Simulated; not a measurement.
CoCl tetrafluorophthalocyanine (C₃₂H₁₂ClCoF₄N₈). The state is a quintet with charge 0. Geometry PBE-D4/def2-SVP; atoms count from 1.

Cartesian coordinates in Å:
```
F -6.036 -0.120 5.003
C -5.221 0.261 4.005
C -5.591 1.390 3.240
C -4.773 1.825 2.190
C -3.594 1.107 1.937
C -3.243 -0.020 2.717
C -4.051 -0.470 3.769
C -1.974 -0.512 2.182
N -1.355 -1.582 2.665
C -0.221 -2.054 2.162
N 0.508 -1.542 1.105
C 1.604 -2.353 0.900
N 2.546 -2.227 -0.028
C 2.543 -1.261 -0.938
N 1.622 -0.241 -1.081
C 1.986 0.525 -2.168
N 1.360 1.587 -2.660
C 0.231 2.065 -2.150
N -0.466 1.589 -1.056
C -1.594 2.365 -0.887
N -2.541 2.232 0.033
C -2.533 1.273 0.951
N -1.580 0.289 1.130
C -1.630 3.400 -1.920
C -2.547 4.425 -2.184
C -2.255 5.247 -3.278
F -3.097 6.250 -3.582
C -1.109 5.074 -4.087
C -0.203 4.044 -3.810
C -0.476 3.208 -2.717
C 3.209 -0.019 -2.758
C 3.977 0.386 -3.857
C 5.108 -0.388 -4.138
F 5.886 -0.048 -5.180
C 5.477 -1.518 -3.374
C 4.698 -1.911 -2.280
C 3.559 -1.148 -1.979
C 1.592 -3.443 1.875
C 2.467 -4.514 2.090
C 2.135 -5.382 3.137
F 2.938 -6.429 3.394
C 0.988 -5.210 3.945
C 0.122 -4.135 3.715
C 0.437 -3.252 2.671
H -6.528 1.907 3.494
H -5.039 2.700 1.580
H -3.788 -1.343 4.381
H -3.445 4.583 -1.572
H -0.956 5.766 -4.928
H 0.695 3.888 -4.425
H 3.714 1.261 -4.467
H 6.383 -2.070 -3.665
H 4.962 -2.786 -1.670
H 3.366 -4.672 1.479
H 0.802 -5.940 4.747
H -0.777 -3.979 4.329
Co 0.289 0.325 0.341
Cl 1.420 1.597 1.674
```

Single mean-field runs in def2-SVP are fitted with def2-universal-jkfit. At PBE0-D4/def2-SVP a singlet of charge 0 lies 0.30 eV below the quintet, each at its own geometry.

Question: Estimate the Mulliken populations of the heavy atoms from the PBE0/def2-SVP orbitals of the program.

Answer: 
```csv
atom,charge (e),spin (α − β),d electrons
F1,-0.21,0.00,–
C2,0.29,0.00,–
C3,-0.08,0.00,–
C4,-0.01,0.00,–
C5,0.00,0.01,–
C6,0.00,0.01,–
C7,-0.08,0.00,–
C8,0.18,-0.02,–
N9,-0.12,0.03,–
C10,0.18,-0.01,–
N11,-0.41,0.13,–
C12,0.18,-0.02,–
N13,-0.12,0.03,–
C14,0.18,-0.01,–
N15,-0.41,0.13,–
C16,0.18,-0.02,–
N17,-0.12,0.03,–
C18,0.18,-0.01,–
N19,-0.41,0.13,–
C20,0.18,-0.02,–
N21,-0.12,0.03,–
C22,0.18,-0.01,–
N23,-0.41,0.13,–
C24,0.00,0.01,–
C25,-0.08,0.00,–
C26,0.29,0.00,–
F27,-0.21,0.00,–
C28,-0.08,0.00,–
C29,-0.01,0.00,–
C30,0.00,0.01,–
C31,0.00,0.01,–
C32,-0.08,0.00,–
C33,0.29,0.00,–
F34,-0.21,0.00,–
C35,-0.08,0.00,–
C36,-0.01,0.00,–
C37,0.00,0.01,–
C38,0.00,0.01,–
C39,-0.08,0.00,–
C40,0.29,0.00,–
F41,-0.21,0.00,–
C42,-0.08,0.00,–
C43,-0.01,0.00,–
C44,0.00,0.01,–
Co57,0.80,3.04,6.98
Cl58,-0.23,0.39,–
```
Mulliken values depend strongly on the basis.

Question: Where does the spin sit?

Answer: Summed by element: F 0.00, C -0.04, N 0.61, H 0.00, Co 3.04, Cl 0.39, of 4 unpaired in all. Largest on single atoms: Co57 3.04, Cl58 0.39, N15 0.13.

Question: And the Mayer bond orders between heavy atoms (over 0.3, the first 40 of 57)?

Answer: N11–Co57 0.55 (2.03 Å); N15–Co57 0.55 (2.03 Å); N19–Co57 0.55 (2.03 Å); N23–Co57 0.55 (2.03 Å); Co57–Cl58 1.16 (2.16 Å); F1–C2 1.04 (1.34 Å); C2–C3 1.32 (1.41 Å); C2–C7 1.36 (1.40 Å); C3–C4 1.38 (1.40 Å); C4–C5 1.35 (1.40 Å); C5–C6 1.34 (1.42 Å); C5–C22 1.06 (1.46 Å); C6–C7 1.31 (1.40 Å); C6–C8 1.05 (1.46 Å); C8–N9 1.56 (1.33 Å); C8–N23 1.22 (1.38 Å); N9–C10 1.56 (1.33 Å); C10–N11 1.21 (1.38 Å); C10–C44 1.06 (1.46 Å); N11–C12 1.22 (1.38 Å); C12–N13 1.56 (1.33 Å); C12–C38 1.05 (1.46 Å); N13–C14 1.56 (1.33 Å); C14–N15 1.21 (1.38 Å); C14–C37 1.06 (1.46 Å); N15–C16 1.22 (1.38 Å); C16–N17 1.56 (1.33 Å); C16–C31 1.05 (1.46 Å); N17–C18 1.56 (1.33 Å); C18–N19 1.21 (1.38 Å); C18–C30 1.06 (1.46 Å); N19–C20 1.22 (1.38 Å); C20–N21 1.56 (1.33 Å); C20–C24 1.05 (1.46 Å); N21–C22 1.56 (1.33 Å); C22–N23 1.21 (1.38 Å); C24–C25 1.31 (1.40 Å); C24–C30 1.34 (1.42 Å); C25–C26 1.36 (1.40 Å); C26–F27 1.04 (1.34 Å).
